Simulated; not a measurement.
`BC(=O)CO` + H₂ → `BC=O` + CH₃OH at 700 K and 1 bar (hydrogenolysis of a C–C bond).

Calculated with an electronic-structure code (gas phase, PBE0-D4/def2-TZVP geometries, no zero-point term in ΔE). CCSD(T)/CBS is the MP2 limit (def2-TZVPP, def2-QZVPP) plus CCSD(T) − MP2 in def2-TZVPP, frozen cores. This one scheme is used for every species. One conformer a species, not always the lowest. Close contacts that the SMILES don't draw, and that count in the energies: O···B 1.73 Å in `BC(=O)CO`.

| species | CCSD(T)/CBS energy (Eh) | H − E (kJ/mol) | S (J/(mol·K)) |
| --- | --- | --- | --- |
| `BC(=O)CO` | -254.20486 | 259.9 | 405.0 |
| H₂ | -1.17544 | 46.8 | 155.3 |
| `BC=O` | -139.76288 | 143.8 | 330.2 |
| CH₃OH | -115.61712 | 170.8 | 288.5 |

H − E and S are ideal-gas, rigid-rotor, harmonic terms from PBE0-D4/def2-TZVP, for one conformer and one mirror image of each species. For small species the MP2-based limit differs from directly extrapolated CCSD(T) by up to some mEh (0.8 for H₂); such offsets cancel only in part. 1 Eh = 2625.50 kJ/mol, R = 8.31446 J/(mol·K).

Problem. By hand: ΔE, ΔH, ΔS and ΔG.

Solution. ΔE = (-139.76288) + (-115.61712) − (-254.20486) − (-1.17544) = 0.00030 Eh = 0.8 kJ/mol. Δ(H − E) = 143.8 + 170.8 − 259.9 − 46.8 = 7.9, so ΔH = 8.7 kJ/mol. ΔS = 330.2 + 288.5 − 405.0 − 155.3 = 58.4 J/(mol·K). ΔG = 8.7 − 700 × (58.4)/1000 = -32.2 kJ/mol.

Problem. By hand: the equilibrium constant, and the temperature at which ΔG would vanish if ΔH and ΔS stayed fixed.

Solution. log₁₀ K = −ΔG/(RT ln 10) = 2.4. ΔG = 0 at ΔH/ΔS = 149 K, though so small a ΔH makes that figure unsure.

TΔS isn't small against ΔH here. A doubt of 5 kJ/mol in ΔE shifts log₁₀ K by 0.4 here. Other conformers and mirror images would add mixing entropy, several J/(mol·K) or more a flexible species. These are equilibria of isolated gas molecules and say nothing of rates. Largest T1 diagnostic: 0.021 (customary marks: 0.02 for closed shells, 0.045 for open ones).

Wall times of runs on species here (2 to 10 atoms): PBE0-D4/def2-TZVPP single point (4 runs), 0.05 to 3.9 s each; CCSD(T)/def2-TZVPP single point (4 runs), 0.1 s to 3.3 min each; PBE0-D4/def2-TZVP relaxation (4 runs), 0.15 to 45 s each; MP2/def2-QZVPP single point (2 runs), 5.5 to 35 s each; PBE0-D4/def2-TZVP vibrational analysis (4 runs), 0.15 s to 3.2 min each; CCSD(T)/def2-QZVPP single point (2 runs), 0.15 to 87 s each. They ran on 2 threads of Arm Neoverse V1 (where recorded). Some hosts were shared, so the times are rough. The program was a development build.
